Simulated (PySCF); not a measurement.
Structure and vertical S1–T1 gap

The calculation used TDA wB97X-D/def2-SVPD excited states, vertical, gas phase in PySCF. Geometry: GFN2-xTB.

Each molecule in one low-energy conformer. The parent is FC=C=C=C=CF.

Scalar relativity is left out, which matters for the atoms heavier than Zn.

Problem. How does the vertical S1–T1 gap change along this series?
- FC=C=C=C=CF (base)
- FC=C=C=C=C(F)C(F)(F)F (H replaced by CF3)
- C[Se]C(F)=C=C=C=CF (H replaced by SeCH3)
- FC=C=C=C=C(F)[SiH3] (H replaced by SiH3)

Solution. 
| molecule | S1 (eV) | S1 from | f(S1) | T1 (eV) | T1 from | S1 − T1 (eV) | S0–T1 spin-orbit coupling (cm⁻¹) | S1–T1 spin-orbit coupling (cm⁻¹) |
| --- | --- | --- | --- | --- | --- | --- | --- | --- |
| FC=C=C=C=CF | 3.79 | HOMO−1→LUMO / HOMO→LUMO+1 | 0.000 | 2.83 | HOMO→LUMO / HOMO−1→LUMO+1 | 0.96 | 0.69 | 11.08 |
| FC=C=C=C=C(F)C(F)(F)F | 3.67 | HOMO→LUMO | 0.000 | 2.78 | HOMO−1→LUMO | 0.88 | 0.36 | 9.10 |
| C[Se]C(F)=C=C=C=CF | 3.16 | HOMO→LUMO | 0.000 | 2.66 | HOMO→LUMO+1 | 0.50 | 15.54 | 98.41 |
| FC=C=C=C=C(F)[SiH3] | 3.65 | HOMO→LUMO | 0.001 | 2.77 | HOMO−1→LUMO | 0.87 | 0.57 | 10.00 |

The vertical S1–T1 gap is lowest for C[Se]C(F)=C=C=C=CF and highest for FC=C=C=C=CF.

Timing: 4 timed runs behind this (inputs of 9 to 13 atoms) took 20 to 66 s of wall time each, on one thread of Arm Neoverse V1 or Arm Neoverse V2. The hosts were shared, so the times are rough.
